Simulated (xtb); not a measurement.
CH₃, charge +1, singlet, at a GFN2-xTB geometry (a state made from the parent by changing its charge). Base run: GFN0-xTB (xtb).

Here is a job for xtb.
```
$ xtb mol.xyz --gfn 0 --chrg 1 --json

# file mol.xyz
4

C      0.00000000     0.00000000     0.00000000
H     -0.02919909     1.10223453    -0.00753304
H      0.96917603    -0.52580274     0.00772045
H     -0.93997694    -0.57643180    -0.00018741
```

Each row names what was changed in the base input (with any setting that the change needs).

```
change         ΔE vs base (kJ/mol)  HOMO-LUMO gap (eV)
-------------  -------------------  ------------------
base                          0.00                4.38
etemp = 3000                 -0.03                4.38
acc = 0.1                     0.00                4.38
etemp = 1000                  0.00                4.38
file = coord                  0.00                4.38
etemp = 10000                -36.0                4.38
```
